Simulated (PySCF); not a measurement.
**Vertical excitation energies**

CH3CuN2S (singlet state).
SMILES: `[NH3]->[Cu][N]=C=S`

Computed, not measured: TDDFT PBE0/def2-SVPD, vertical, gas phase, core orbitals frozen in the response (PySCF 2.14.0, density-fitted response routines). Geometry: PBE0-D3(BJ)/def2-SVP; no solvent, vibrations or thermal averaging.

```
state  E (eV)  E (hartree)       f              main configurations (H = HOMO, L = LUMO)
   S1    3.66       0.1346  0.0011                                         H-1/H→L (98%)
   S2    3.66       0.1346  0.0013                                         H-1/H→L (98%)
   S3    4.58       0.1682  0.0000                                  H-1/H→L+1/L+2 (≥91%)
   S4    4.62       0.1700  0.0000                                  H-1/H→L+1/L+2 (≥82%)
   S5    4.62       0.1700  0.0000                                  H-1/H→L+1/L+2 (≥82%)
   S6    4.97       0.1828   0.036                                           H-2→L (98%)
   S7    5.09       0.1869   0.312                                  H-1/H→L+1/L+2 (≥96%)
   S8    5.39       0.1982  0.0000                                           H-4→L (90%)
   S9    5.39       0.1982  0.0000                                           H-3→L (90%)
  S10    5.44       0.1999  0.0005                         H-6→L (69%), H-1/H→L+3 (≥20%)
  S11    5.44       0.1999  0.0005                         H-5→L (69%), H-1/H→L+3 (≥20%)
  S12    5.64       0.2072  0.0011                         H-1/H→L+3 (≥76%), H-6→L (20%)
  S13    5.64       0.2072  0.0012                         H-1/H→L+3 (≥76%), H-5→L (20%)
  S14    5.86       0.2154  0.0001  H-1/H→L+4 (≥26%), H-1/H→L+5 (≥23%), H-1/H→L+7 (≥14%)
```

Triplets, Tamm–Dancoff:

| state | E (eV) | λ (nm) | main configurations (H = HOMO, L = LUMO) |
| --- | --- | --- | --- |
| T1 | 3.61 | 343.3 | H-1/H→L (≥96%) |
| T2 | 3.61 | 343.3 | H-1/H→L (≥96%) |
| T3 | 4.18 | 296.6 | H-2→L (69%), H-1/H→L+1/L+2 (≥17%) |

The lowest singlet level (S1/S2) lies at 3.66 eV (339 nm, ultraviolet) and is very weak. The most intense listed level is S7 at 5.09 eV (244 nm, f = 0.312), 1.43 eV above S1. S1/S2, S4/S5, S8/S9, S10/S11 and S12/S13 lie within about 0.01 eV of each other in each set. For S1 the Löwdin share of copper is 6% in HOMO and 52% in LUMO (ligand-to-metal charge transfer by this measure); for S7 the Löwdin share of copper is 6% in HOMO-1 and 68% in LUMO+2 (ligand-to-metal charge transfer by this measure). Weighted by f, the mean energy of these states is 5.07 eV. The listed states span 2.20 eV, and the widest gap between neighbours is 0.91 eV (S2 to S3). Orbital energies (eV): HOMO-3 -8.28, HOMO-2 -7.40, HOMO-1 -5.72, HOMO -5.71, LUMO -1.33, LUMO+1 -0.01, LUMO+2 0.00. Orbitals of the list HOMO-3 to LUMO+2 that lie within 0.01 eV of each other are written together with a slash and their weights summed (≥ marks a lower bound); for degenerate orbitals outside that list single weights are arbitrary. The window holds the lowest 15 singlets. The highest level found (5.96 eV, f 0.0000 so far) is left out, since the window may have cut off a degenerate partner.

The run took 35 s of wall time (with the writing of density and orbital grids) on Arm Neoverse N1, one thread, on a shared host, and the process peaked at 0.62 GiB of memory.
